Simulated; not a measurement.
Initial-state core-level shifts of the mendelevium ion Md+ when its valence configuration changes from [Rn] 5f13 7s1. Method: scalar-relativistic Kohn-Sham, BLYP, spin-polarised, spherical densities, finite nucleus; open shells are filled with parallel spins first (spin-orbit coupling, left out, can overturn this in heavy ions); Fermi nuclear charge, rms radius 5.89 fm (estimated from 0.836 A^(1/3) + 0.57 fm); computed with a radial shooting solver on a logarithmic mesh with Libxc functionals. Shifts are changes of the shell-averaged eigenvalues in eV (positive: less bound); the change of the density at the nucleus, which sets a Mossbauer isomer shift, is in e/bohr^3, on a base of 1.497e+07.

valence                    4s       4f       5s      6p  density at nucleus
5f12 7s1 7p1           -9.048   -9.069   -8.983  -6.108                +256
5f13 6d1               +0.733   +0.734   +0.746  +0.795                -350
5f12 6d1 7s1           -6.052   -6.074   -5.975  -3.144                +218
5f13 7p1               -1.805   -1.804   -1.809  -1.824                -357
5f13 6d0.5 7s0.5       +0.388   +0.388   +0.394  +0.418                -179
5f11.5 6d0.5 7s1 7p1  -12.238  -12.270  -12.107  -7.606                +378
5f13 6d0.5 7p0.5       -0.507   -0.506   -0.502  -0.489                -356
5f12.5 6d0.5 7s1       -3.004   -3.015   -2.974  -1.622                +106
5f11.5 7s1 7p1.5      -13.820  -13.851  -13.692  -9.130                +401

Timing: 10 timed runs behind this took 0.37 to 0.47 s of wall time each (median 0.42 s), on one thread (processor not recorded).
